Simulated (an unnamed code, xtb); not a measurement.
**Relative energy of two structures of FH3Si2Sn**

We compare X, a singlet given by its coordinates, with Y, `F[Si@H]1[SiH2][Sn]1`, a singlet. Both are isolated molecules in the gas phase, relaxed with PBE0-D3(BJ)/def2-SVP.

X (Å):

```
atom   x (Å)    y (Å)    z (Å)
   F  1.0884   2.9639   0.9427
  Si  1.0389   1.2716   0.8495
  Si  3.3271   1.0524   0.7949
  Sn  3.5627   3.4885   0.9261
   H  0.2565   0.8356   2.0454
   H  0.2119   0.9693  -0.3575
   H  4.0131  -0.2690   0.7088
```

Close contacts (Å): F1–Si2 1.70, F1–Sn4 2.53, Si2–Si3 2.30, Si3–Sn4 2.45, Si2–H5 1.49, Si2–H6 1.49, Si3–H7 1.49.

Y (Å):

```xyz
7

F     0.9471    3.6647   -0.0264
Si    1.4395    2.4941    1.0021
Si    2.1993    0.4169    0.5395
Sn    3.7582    1.9594    2.1497
H     0.4571    2.3946    2.1309
H     1.5330   -0.9171    0.6260
H     3.2227    0.4478   -0.5634
```

Question: Estimate E(Y) − E(X) at the level CCSD(T)/def2-SVP + ΔMP2/def2-TZVPP.

Answer: Calculated at CCSD(T)/def2-SVP + ΔMP2/def2-TZVPP: E(Y) − E(X) = +1.89 kcal/mol, so structure X lies lower.

The same difference at several levels:

| level | geometry | E(Y) − E(X) (kcal/mol) | departure from the last row (kcal/mol) | job, with rough time for the two |
| --- | --- | --- | --- | --- |
| PBE0-D3(BJ)/def2-SVP | PBE0-D3(BJ)/def2-SVP | +2.08 | +0.19 | optimisation, 1.8 min |
| HF/def2-SVP | PBE0-D3(BJ)/def2-SVP | +4.02 | +2.13 | part of the CCSD(T) run |
| MP2/def2-SVP | PBE0-D3(BJ)/def2-SVP | +6.85 | +4.96 | part of the CCSD(T) run |
| CCSD(T)/def2-SVP | PBE0-D3(BJ)/def2-SVP | +7.20 | +5.31 | single point |
| CCSD(T)/def2-SVP + ΔMP2/def2-TZVPP | PBE0-D3(BJ)/def2-SVP | +1.89 |  | single point, 27 s |

None of the levels shown reverses the order. The largest departure from CCSD(T)/def2-SVP + ΔMP2/def2-TZVPP is that of CCSD(T)/def2-SVP, 5.31 kcal/mol. Levels run at GFN2-xTB geometries aren't shown. The last row adds to CCSD(T) the change of the MP2 difference between the two basis sets, here −5.31 kcal/mol, a large step that makes the value less sure.

With harmonic frequencies from PBE0-D3(BJ)/def2-SVP (ideal gas, rigid rotor, one conformer each, 298.15 K, 1 atm): the zero-point term adds −0.59 kcal/mol; ΔH is +1.43 and ΔG +1.24 kcal/mol.

The correlated steps freeze 15 core orbitals; the filled d shell of Sn is correlated, in a basis made for valence electrons. Atoms past krypton carry core potentials in the def2 sets and no spin–orbit term is included. Mirror images aren't counted in ΔG. Programs: unnamed code; the last row on 1 thread of Intel(R) Xeon(R) 6975P-C (Granite Rapids) on a shared host.
